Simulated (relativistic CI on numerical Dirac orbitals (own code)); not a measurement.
# Slater and spin-orbit integrals, Pa50+

Calculated at this level of theory: Dirac-Coulomb-Breit CI, orbitals from a KLI potential per configuration, QED by a radiative potential, unscaled Slater integrals (own radial code, finite nucleus).

Slater integrals F^k, G^k are unscaled and averaged over j, outside the closed core [Ar] 3d10; ζ comes from projecting the Hamiltonian with its Breit term on Σ l·s of the shell.

- 4s²4p⁶4d⁵: F^2(4d,4d) = 317000, F^4(4d,4d) = 215990, ζ(4d) = 175250 cm⁻¹; <r>(4d) = 0.3146, <r^2>(4d) = 0.1133 (bohr units).
- 4s²4p⁶4d⁴4f: F^2(4d,4d) = 316820, F^4(4d,4d) = 215870, ζ(4d) = 175070, F^2(4d,4f) = 320500, F^4(4d,4f) = 207790, G^1(4d,4f) = 313100, G^3(4d,4f) = 220800, G^5(4d,4f) = 163750, ζ(4f) = 36066 cm⁻¹; <r>(4d) = 0.3148, <r^2>(4d) = 0.1135, <r>(4f) = 0.2895, <r^2>(4f) = 0.0946 (bohr units).
- 4s²4p⁵4d⁶: ζ(4p) = 1.4568e+06, F^2(4d,4d) = 316930, F^4(4d,4d) = 215940, F^2(4p,4d) = 316730, G^1(4p,4d) = 389990, G^3(4p,4d) = 250220, ζ(4d) = 174750 cm⁻¹; <r>(4p) = 0.3143, <r^2>(4p) = 0.1122, <r>(4d) = 0.3146, <r^2>(4d) = 0.1133 (bohr units).

(1) Give the Racah parameters of the d shell in 4s²4p⁶4d⁵.

Averages of the first 9 configurations, taken without configuration mixing, which lowers the lowest level and can move excited configurations by several eV; other configurations of the list can lie among them:

```csv
Configuration,Parity,States,Average energy above the lowest level (eV)
4s²4p⁶4d⁵,even,252,111.9
4s²4p⁶4d⁴4f,odd,2940,419.2
4s²4p⁵4d⁶,odd,1260,477.3
4s4p⁶4d⁵4f,odd,7056,1126.7
4p⁶4d⁷,even,120,1538.8
4p⁵4d⁸,odd,270,1900.0
4s²4p⁶4d³5s²,even,120,1818.6
4s²4p⁶4d²4f5s²,odd,630,2124.3
4s4p⁶4d³4f5s²,odd,3360,2833.0
```

Answers

(1) B = F²/49 − 5F⁴/441 = 4020 cm⁻¹ and C = 35F⁴/441 = 17142 cm⁻¹.

The run behind this took 2 s of wall time on one thread of Arm Neoverse N1. The host was shared, so the time is rough.
